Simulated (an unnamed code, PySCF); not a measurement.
H3ClO2SSi (SMILES O[Si](O)(S)Cl), singlet, geometry from GFN2-xTB, with bond 8-4 at 1.8 times its length. Base run: CASSCF(2,3)/6-31G (PySCF).

The PySCF input:
```python
from pyscf import gto, scf, mcscf
import numpy

mol = gto.M(
    atom='''
O     0.057108   -0.810598   -1.633328
Si    0.030396   -0.333457   -0.094607
O     0.345918   -1.621440    0.831528
S     1.575415    1.128824    0.161406
Cl   -1.786102    0.433674    0.355383
H    -0.125110   -1.715120   -1.877926
H     0.485580   -1.547790    1.771924
H     0.804044    2.614080   -1.531509
''',
    basis='6-31g',
    charge=0,
    spin=0,
    verbose=4,
)

mf = scf.RHF(mol)
mf.kernel()
mc = mcscf.CASSCF(mf, 3, 2)
mc.fix_spin_(ss=0.0)
mc.kernel()
occ = numpy.linalg.eigvalsh(mc.fcisolver.make_rdm1(mc.ci, mc.ncas, mc.nelecas))[::-1]
ss = mc.fcisolver.spin_square(mc.ci, mc.ncas, mc.nelecas)[0]
print('natural occupations', occ.round(4), ' <S^2>', round(ss, 4))
```

Programs used: unnamed code, PySCF; a row that names a program was run with it.

The base run was repeated with changes; each row names its change, and settings that it needs were set with it.

```tsv
change	ΔE vs base (mEh)	natural occupations	<S^2> of the state
base	0.000	1.66 0.34 0.00	0.00
active space = 2 electrons, 2 orbitals	0.170	1.66 0.34	0.00
start = MP2 natural orbitals	0.000	1.66 0.34 0.00	0.00
active space = 8 electrons, 7 orbitals	-25.039	2.00 1.99 1.98 1.68 0.32 0.03 0.01	0.00
active space = 6 electrons, 7 orbitals	?	?	0.00
code = unnamed; correction = SC-NEVPT2, all electrons	-375.8	-	-
active space = 6 electrons, 5 orbitals	?	?	0.00
correction = SC-NEVPT2	-375.8	1.66 0.34 0.00	0.00
fix_spin_ = off	0.000	1.66 0.34 0.00	0.00
state_average = 2 states	?	-	-
conv_tol = 1e-5	0.001	1.66 0.34 0.00	0.00
```

Problem. Complete the blanks.

Solution. 
- active space = 6 electrons, 7 orbitals, ΔE vs base (mEh): -27.415
- active space = 6 electrons, 7 orbitals, natural occupations: 1.99 1.98 1.67 0.32 0.02 0.01 0.00
- active space = 6 electrons, 5 orbitals, ΔE vs base (mEh): -13.739
- active space = 6 electrons, 5 orbitals, natural occupations: 2.00 1.98 1.67 0.33 0.02
- state_average = 2 states, ΔE vs base (mEh): 86.216

Active orbitals are taken around the Fermi level unless the row says otherwise; CASSCF can end in different local minima, and two programs can end on different orbitals. State-averaged rows give the lowest state.
